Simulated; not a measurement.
C7H7O2PRu⁺, that is RuCp(CO)2(PH2) with one electron fewer. The state is a doublet with charge 1. Geometry PBE-D4/def2-SVP, that of the neutral singlet; atoms count from 1.

Cartesian coordinates in Å:
```
Ru -0.367 0.335 0.062
C 1.497 -0.825 0.675
C 1.254 -1.106 -0.709
C -0.017 -1.751 -0.823
C -0.562 -1.888 0.509
C 0.373 -1.326 1.432
H 2.394 -0.348 1.089
H 1.914 -0.842 -1.545
H -0.483 -2.097 -1.753
H -1.518 -2.360 0.767
H 0.260 -1.286 2.522
C -0.345 1.787 1.213
O -0.319 2.684 1.956
C -2.118 0.721 -0.427
O -3.224 0.934 -0.725
P 0.373 1.848 -1.705
H -0.530 2.963 -1.543
H 1.418 2.556 -0.995
```

In the def2 sets Ru takes a core potential; there is no spin–orbit coupling.

Question: Estimate the Mulliken populations from the PBE0/def2-TZVP orbitals of the program.

Answer: 
| atom | charge (e) | spin (α − β) | d electrons |
| --- | --- | --- | --- |
| Ru1 | 0.31 | 0.19 | 6.64 |
| C2 | -0.14 | 0.00 | – |
| C3 | -0.08 | 0.04 | – |
| C4 | -0.11 | 0.06 | – |
| C5 | -0.12 | 0.02 | – |
| C6 | -0.11 | 0.04 | – |
| H7 | 0.20 | 0.00 | – |
| H8 | 0.20 | 0.00 | – |
| H9 | 0.20 | 0.00 | – |
| H10 | 0.20 | 0.00 | – |
| H11 | 0.20 | 0.00 | – |
| C12 | 0.01 | -0.01 | – |
| O13 | -0.07 | -0.01 | – |
| C14 | 0.03 | -0.01 | – |
| O15 | -0.06 | 0.03 | – |
| P16 | 0.01 | 0.65 | – |
| H17 | 0.16 | -0.01 | – |
| H18 | 0.17 | 0.02 | – |
Mulliken values depend strongly on the basis.

Question: Where does the spin sit?

Answer: Summed by element: Ru 0.19, C 0.13, H 0.01, O 0.02, P 0.65, of 1 unpaired in all. Largest on single atoms: P16 0.65, Ru1 0.19, C4 0.06.

Question: And the Mayer bond orders between heavy atoms (over 0.3)?

Answer: Ru1–C2 0.42 (2.28 Å); Ru1–C3 0.38 (2.30 Å); Ru1–C4 0.42 (2.29 Å); Ru1–C5 0.41 (2.28 Å); Ru1–C6 0.45 (2.28 Å); Ru1–C12 1.11 (1.85 Å); Ru1–C14 1.08 (1.86 Å); Ru1–P16 0.97 (2.44 Å); C2–C3 1.24 (1.43 Å); C2–C6 1.15 (1.44 Å); C3–C4 1.17 (1.43 Å); C4–C5 1.20 (1.45 Å); C5–C6 1.24 (1.43 Å); C12–O13 2.29 (1.17 Å); C14–O15 2.31 (1.17 Å).
